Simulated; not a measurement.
All-electron atom: the tin ion Sn4+ in [Ar] 3d10 4s2 4p4 4d10 5p2 (not the ground configuration). Calculated with a radial shooting solver on a logarithmic mesh with Libxc functionals: scalar-relativistic Kohn-Sham, PBE, spin-polarised, spherical densities, finite nucleus; open shells are filled with parallel spins first (spin-orbit coupling, left out, can overturn this in heavy ions); Fermi nuclear charge, rms radius 4.6519 fm.

Radial electron density D(r) = 4 pi r^2 rho(r):

```
   r/bohr * D(r) (the largest magnitude, 82.5, reaches the edge; | marks zero)
 0.002688 |     *
 0.003079 |      *
 0.003556 |        *
 0.004074 |         *
 0.004705 |            *
  0.00539 |              *
 0.006225 |                  *
 0.007132 |                     *
 0.008237 |                         *
 0.009437 |                            *
   0.0109 |                                *
  0.01249 |                                    *
  0.01442 |                                       *
  0.01652 |                                         *
  0.01908 |                                          *
  0.02186 |                                          *
  0.02525 |                                         *
  0.02892 |                                       *
   0.0334 |                                     *
  0.03827 |                                    *
   0.0442 |                                     *
  0.05063 |                                       *
  0.05848 |                                           *
    0.067 |                                                *
  0.07737 |                                                    *
  0.08864 |                                                      *
   0.1024 |                                                     *
   0.1173 |                                                *
   0.1355 |                                           *
   0.1552 |                                      *
   0.1792 |                                     *
   0.2053 |                                       *
   0.2371 |                                           *
   0.2717 |                                            *
   0.3138 |                                        *
   0.3595 |                                *
   0.4151 |                       *
   0.4756 |                *
   0.5493 |            *
   0.6293 |             *
   0.7268 |              *
   0.8327 |              *
   0.9616 |           *
    1.102 |        *
    1.272 |     *
    1.458 |   *
    1.684 | *
    1.929 | *
    2.228 |*
    2.552 |*
    2.947 *
    3.377 *
      3.9 *
    4.468 *
     5.16 *
    5.911 *
```

D(r) has 4 maxima, at r = 0.0203, 0.0901, 0.263, 0.769 bohr, and minima at 0.0402, 0.174, 0.576 bohr, inside which lie 2.00, 11.22, 29.05 electrons.

The calculation behind this took 0.19 s of wall time on one thread (processor not recorded).
